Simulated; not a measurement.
## Energy profile

The step: C₂H₇BO₂ ([CH3][CH2][B]([OH])[OH]) → BH₃O₂ ([OH][BH][OH]) + C₂H₄ (C=C); bonds formed: B1–H4; bonds broken: B1–C2, C3–H4 (atoms numbered as in the saddle structure below).

```
atom    x (Å)    y (Å)    z (Å)
  B1  -0.5761   0.0332   0.3016
  C2   1.1317  -0.4371  -0.1613
  C3   0.6979   0.5989  -0.9647
  H4  -0.8898   0.9797  -0.4821
  O5  -0.5654   0.6230   1.5935
  O6  -1.3152  -1.1488   0.0001
  H7   1.0725  -1.4568  -0.5135
  H8   1.7583  -0.2227   0.6929
  H9   0.3191   0.4057  -1.9611
 H10   0.9903   1.6223  -0.7621
 H11  -0.3680  -0.0367   2.2614
 H12  -2.2550  -0.9606  -0.0047
```

Electronic energies by CCSD(T) at an estimated basis limit (MP2 extrapolated from triple and quadruple zeta, plus CCSD(T) − MP2 in triple zeta), on PBE0-D4/def2-TZVP structures; C2H7BO2, singlet; no counterpoise correction. Basis: def2-TZVPP and def2-QZVPP; cores frozen in the correlated methods. Extrapolation: Hartree–Fock as exp(−7.88 √X), correlation as X^−2.97.

**Question.** Give the profile in eV, counted from the start structure. (To be estimated.)

**Answer.** The calculation gives:
| point | eV |
| --- | --- |
| start structure | 0.000 |
| saddle | 3.048 |
| end structure | 1.327 |
| separated: BH3O2 (linked as [OH][BH][OH]; B1, H4, O5, O6, H11, H12; singlet) + C2H4 (linked as [CH2][CH2]; C2, C3, H7, H8, H9, H10; singlet) | 1.483 |

T1 diagnostic: at most 0.013.

For scale, one of the runs: CCSD(T)/def2-TZVPP, 253 basis functions (an equivalent command: `dft run in.yaml --threads 4`). The run took 2.9 min on 4 CPU threads (shared host), with 6 GiB of host memory at its peak.
